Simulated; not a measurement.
```yaml
crystal:
  periodic: [false, false, false]
  atoms:
    - {symbol: Pt, position_ang: [0.167250, 0.004030, 0.092406]}
    - {symbol: C, position_ang: [-0.997890, 0.047341, 1.940868]}
    - {symbol: H, position_ang: [-0.792135, -0.846431, 2.549783]}
    - {symbol: H, position_ang: [-2.059154, 0.066812, 1.650657]}
    - {symbol: H, position_ang: [-0.750565, 0.943930, 2.530732]}
    - {symbol: P, position_ang: [0.237105, 2.303136, -0.234032]}
    - {symbol: C, position_ang: [1.452200, 3.284356, 0.717531]}
    - {symbol: C, position_ang: [0.502775, 2.796894, -1.971558]}
    - {symbol: C, position_ang: [-1.367054, 3.073569, 0.169254]}
    - {symbol: H, position_ang: [1.344553, 4.362385, 0.519278]}
    - {symbol: H, position_ang: [2.469462, 2.963996, 0.450271]}
    - {symbol: H, position_ang: [1.303718, 3.097603, 1.791254]}
    - {symbol: H, position_ang: [1.511443, 2.496482, -2.288422]}
    - {symbol: H, position_ang: [-0.232034, 2.242493, -2.574317]}
    - {symbol: H, position_ang: [0.372091, 3.881279, -2.115212]}
    - {symbol: H, position_ang: [-2.132467, 2.549978, -0.422785]}
    - {symbol: H, position_ang: [-1.590200, 2.918912, 1.234369]}
    - {symbol: H, position_ang: [-1.373557, 4.149855, -0.061109]}
    - {symbol: Cl, position_ang: [-1.721248, -0.068363, -1.533732]}
    - {symbol: P, position_ang: [0.303304, -2.306683, -0.098191]}
    - {symbol: C, position_ang: [0.607927, -2.891706, -1.800885]}
    - {symbol: C, position_ang: [1.529749, -3.198505, 0.924039]}
    - {symbol: C, position_ang: [-1.285592, -3.097258, 0.326339]}
    - {symbol: H, position_ang: [0.511511, -3.986050, -1.883126]}
    - {symbol: H, position_ang: [1.611506, -2.579440, -2.122400]}
    - {symbol: H, position_ang: [-0.134541, -2.396023, -2.444015]}
    - {symbol: H, position_ang: [2.542051, -2.866217, 0.652548]}
    - {symbol: H, position_ang: [1.360105, -2.954531, 1.983031]}
    - {symbol: H, position_ang: [1.453782, -4.288659, 0.786854]}
    - {symbol: H, position_ang: [-1.527849, -2.892374, 1.378714]}
    - {symbol: H, position_ang: [-2.056117, -2.626713, -0.302436]}
    - {symbol: H, position_ang: [-1.260143, -4.184119, 0.154280]}
basis:
  gaussian: {orbitals: def2-TZVP, initial_orbitals: start.molden}
magnetization: {spin_polarized: true, initial_magnetization: 2}
hamiltonian: {xc: pbe0, dispersion: d4}
scf: {omitted_lower_state_checks: [starts]}
output: {orbitals: {seedname: orbitals}}
```

The file start.molden holds the orbitals of an earlier run on this structure, at another level or in another basis.

```sh
$ dft run in.yaml --threads 6 --pin off --events-out ev --progress --plain --max-ram 7833MiB
```

Does this run fit into the memory that it is given?

No. It has 494 basis functions, and the program plans for 8.30 GiB where 7.64 GiB are given.

Time and hardware: the PBE0-D4/def2-TZVP single point behind this (32 atoms in its input) lasted 7 s of wall time on 6 threads of Intel Xeon at 2.7 GHz. The host was shared, and the program was a development build.
